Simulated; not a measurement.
Values are calculated unless marked as measured or tabulated.
Question: Ac V, configuration [Hg] 6p5. Code: a radial shooting solver on a logarithmic mesh with Libxc functionals. Model: Dirac Kohn-Sham, PBE, spin-unpolarised, spherical densities, point nucleus; open shells are shared between the two j in proportion to 2j + 1. Some entries of the table are withheld. Estimate them.

| orbital | occ. | eigenvalue (hartree) | <r^2> (bohr^2) | <1/r> (bohr^-1) |
|---|---|---|---|---|
| 1s1/2 | 2 | -3929.488 | 0.0002867 | 116.1 |
| 2s1/2 | 2 | -725.6709 | 0.004250 | 29.12 |
| 2p1/2 | 2 | -698.8596 | 0.002950 | 29.01 |
| 2p3/2 | 4 | -579.3709 | 0.004120 | 21.93 |
| 3s1/2 | 2 | -181.8898 | 0.02749 | 10.62 |
| 3p1/2 | 2 | -169.7551 | 0.02479 | 10.52 |
| 3p3/2 | 4 | -142.4691 | 0.03097 | 8.649 |
| 3d3/2 | 4 | -123.0905 | 0.02335 | 8.552 |
| 3d5/2 | 6 | -117.4647 | 0.02500 | 8.163 |
| 4s1/2 | 2 | -46.16107 | 0.1287 | 4.541 |
| 4p1/2 | 2 | -40.75837 | 0.1290 | 4.427 |
| 4p3/2 | 4 | -33.76853 | 0.1575 | 3.785 |
| 4d3/2 | 4 | -25.11566 | 0.1587 | 3.600 |
| 4d5/2 | 6 | -23.82054 | 0.1680 | 3.464 |
| 4f5/2 | 6 | -12.48297 | (1) | 3.180 |
| 4f7/2 | 8 | -12.15674 | (2) | 3.129 |
| 5s1/2 | 2 | (3) | 0.5707 | 1.983 |
| 5p1/2 | 2 | -8.87349 | (4) | 1.869 |
| 5p3/2 | 4 | -7.30390 | (5) | 1.635 |
| 5d3/2 | 4 | -4.34729 | 1.009 | 1.406 |
| 5d5/2 | 6 | -4.11917 | 1.072 | 1.357 |
| 6s1/2 | 2 | -2.71702 | 2.742 | 0.8431 |
| 6p1/2 | 1.66667 | -2.13107 | 3.373 | (6) |
| 6p3/2 | 3.33333 | -1.85387 | 4.134 | (7) |

Answer: 
(1) 4f5/2 <r^2> (bohr^2): 0.1665
(2) 4f7/2 <r^2> (bohr^2): 0.1713
(3) 5s1/2 eigenvalue (hartree): -10.90465
(4) 5p1/2 <r^2> (bohr^2): 0.6277
(5) 5p3/2 <r^2> (bohr^2): 0.7682
(6) 6p1/2 <1/r> (bohr^-1): 0.7531
(7) 6p3/2 <1/r> (bohr^-1): 0.6682

The run behind this took 0.24 s of wall time on one thread (processor not recorded).
